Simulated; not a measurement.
Two structures of CH$_{9}$AlOSi, singlet, reached by relaxing down either side of one saddle point (PBE0-D4/def2-TZVP). Energies are electronic, without zero-point energy. Program: an electronic-structure code. Basis: def2-TZVPP and def2-QZVPP. Cores are frozen in the correlated methods. Extrapolation: Hartree–Fock as exp(−7.88 √X), correlation as X^−2.97. First:

```json
{"atom": "Al1", "x (Å)": "-0.2495", "y (Å)": "-1.3155", "z (Å)": "0.6965"}
{"atom": "C2", "x (Å)": "-1.7707", "y (Å)": "-0.0728", "z (Å)": "0.5382"}
{"atom": "H3", "x (Å)": "-0.2687", "y (Å)": "-2.6664", "z (Å)": "-0.1743"}
{"atom": "H4", "x (Å)": "0.5413", "y (Å)": "-1.3417", "z (Å)": "2.0864"}
{"atom": "Si5", "x (Å)": "1.3404", "y (Å)": "1.2525", "z (Å)": "-0.7153"}
{"atom": "O6", "x (Å)": "1.0963", "y (Å)": "-0.4068", "z (Å)": "-0.5016"}
{"atom": "H7", "x (Å)": "0.3352", "y (Å)": "1.7855", "z (Å)": "-1.6607"}
{"atom": "H8", "x (Å)": "1.1985", "y (Å)": "1.8326", "z (Å)": "0.6324"}
{"atom": "H9", "x (Å)": "2.7064", "y (Å)": "1.4237", "z (Å)": "-1.2625"}
{"atom": "H10", "x (Å)": "-2.6249", "y (Å)": "-0.4527", "z (Å)": "1.1102"}
{"atom": "H11", "x (Å)": "-1.5575", "y (Å)": "0.9236", "z (Å)": "0.9413"}
{"atom": "H12", "x (Å)": "-2.1159", "y (Å)": "0.0504", "z (Å)": "-0.4936"}
{"atom": "H13", "x (Å)": "1.3692", "y (Å)": "-1.0124", "z (Å)": "-1.1970"}
```

Second:

Al1  (0.092, -2.164, 0.498)
C2  (-0.935, 0.678, 0.295)
H3  (-0.423, -2.485, -0.968)
H4  (-0.721, -2.491, 1.809)
Si5  (0.171, 1.769, -0.755)
O6  (1.661, -1.553, 0.727)
H7  (-0.602, 2.345, -1.887)
H8  (0.726, 2.879, 0.062)
H9  (1.298, 0.975, -1.312)
H10  (-0.382, 0.312, 1.166)
H11  (-1.805, 1.222, 0.671)
H12  (-1.318, -0.157, -0.304)
H13  (2.240, -1.330, 0.000)
(Å)

**Question.** Which bonds change from the first to the second?

**Answer.** CH₅Al ([CH3][AlH2]) + SiH₄O ([OH][SiH3]) → CH₆Si ([CH3][SiH3]) + AlH₃O ([OH][AlH2]); bonds formed: C2–Si5; dative contacts that become bonds: Al1–O6; bonds broken: Al1–C2, Si5–O6.

**Question.** Give the saddle point's structure and its height above each. (To be estimated.)

**Answer.** Computed: 93.2 kJ/mol above the first and 79.6 kJ/mol above the second (CCSD(T) at an estimated basis limit (MP2 extrapolated from triple and quadruple zeta, plus CCSD(T) − MP2 in triple zeta)).
```
13
angstrom
Al -0.0606 -1.4980 0.5323
C -1.1958 0.2874 0.2229
H -0.5500 -2.4863 -0.6068
H -0.0565 -1.9104 2.0629
Si 0.6443 1.0582 -0.5560
O 1.3946 -0.5409 0.0679
H -0.3362 1.8788 -1.3472
H 1.1035 1.9436 0.5378
H 1.6886 0.9756 -1.6410
H -1.6335 -0.3718 1.0127
H -1.3572 1.2589 0.6950
H -1.8614 0.2075 -0.6349
H 2.2201 -0.8025 -0.3456
```

T1 diagnostic: at most 0.012.

Ligand swaps between two centres remove the fluorinated layer in thermal atomic layer etching, and scramble precursors in the gas phase.

Labels in which every atom is bracketed show which atoms are joined, not bond orders.

For scale, one of the runs: CCSD(T)/def2-TZVPP, 272 basis functions, launched by `dft run in.yaml --threads 4 --pin off --events-out ev --progress --plain --max-ram 9574MiB`. Time: 2.7 min of wall clock on 4 CPU threads of an Intel Xeon; the host was shared. Peak host memory: 6.8 GiB.
